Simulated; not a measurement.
Task: Predict a relaxed structure of NbCl2Me3 (C3H9Cl2Nb), charge 0, singlet, at r2SCAN-D4/def2-SVP.

Result: 
```tsv
atom	x (Å)	y (Å)	z (Å)
Nb1	-0.007	-0.004	-0.008
Cl2	-1.360	-0.943	-1.662
Cl3	1.349	0.935	1.646
C4	-1.190	1.784	-0.037
H5	-1.947	1.657	0.761
H6	-1.709	1.916	-0.999
H7	-0.586	2.676	0.189
C8	1.705	-0.179	-1.288
H9	2.619	-0.396	-0.713
H10	1.820	0.808	-1.775
H11	1.561	-0.945	-2.065
C12	-0.516	-1.605	1.323
H13	0.240	-2.395	1.150
H14	-1.513	-2.016	1.101
H15	-0.466	-1.293	2.377
```
The metal has 5 neighbours: Cl 2.33 Å, Cl 2.34 Å, C 2.14 Å, C 2.14 Å, C 2.14 Å. This is one stationary point.

In the def2 sets Nb takes a core potential; there is no spin–orbit coupling.

Run time: the r2SCAN-D4/def2-SVP relaxation behind this (15 atoms in its input) took 19 s on 2 threads of AMD EPYC 7R13. The host was shared, so the time is rough. The program was a development build.
